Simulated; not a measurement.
Initial-state core-level shifts of neutral rutherfordium when its valence configuration changes from [Rn] 5f14 6d2 7s2. All-electron calculation, Dirac Kohn-Sham, PBEsol, spin-unpolarised, spherical densities, finite nucleus; open shells fill j = l - 1/2 first; Fermi nuclear charge, rms radius 5.95 fm (estimated from 0.836 A^(1/3) + 0.57 fm). Program: a radial shooting solver on a logarithmic mesh with Libxc functionals. Shifts are changes of the shell-averaged eigenvalues in eV (positive: less bound); the change of the density at the nucleus, which sets a Mossbauer isomer shift, is in e/bohr^3, on a base of 1.716e+07.

\begin{tabular}{lrrrrr}
valence & 4d & 4f & 5s & 5d & density at nucleus \\ \hline
5f14 6d3 7s1 & +0.867 & +0.864 & +0.875 & +0.898 & -502 \\
5f13.5 6d2.5 7s2 & -3.192 & -3.218 & -3.124 & -2.895 & +202 \\
5f13.5 6d2 7s2 7p0.5 & -4.416 & -4.441 & -4.352 & -4.133 & +284 \\
5f14 6d2 7s1 7p1 & -1.195 & -1.195 & -1.195 & -1.194 & -406 \\
5f12.5 6d2 7s2 7p1.5 & -13.844 & -13.926 & -13.595 & -12.870 & +916 \\
5f13 6d3 7s2 & -6.436 & -6.491 & -6.286 & -5.806 & +407 \\
5f14 6d1.5 7s2 7p0.5 & -1.165 & -1.164 & -1.169 & -1.181 & +77 \\
5f14 6d1 7s2 7p1 & -2.407 & -2.404 & -2.414 & -2.440 & +163 \\
5f12 6d4 7s2 & -13.091 & -13.212 & -12.730 & -11.686 & +826 \\
\end{tabular}

Run times: 10 timed runs behind this needed 0.24 to 0.26 s of wall time each (median 0.25 s), on one thread (processor not recorded).
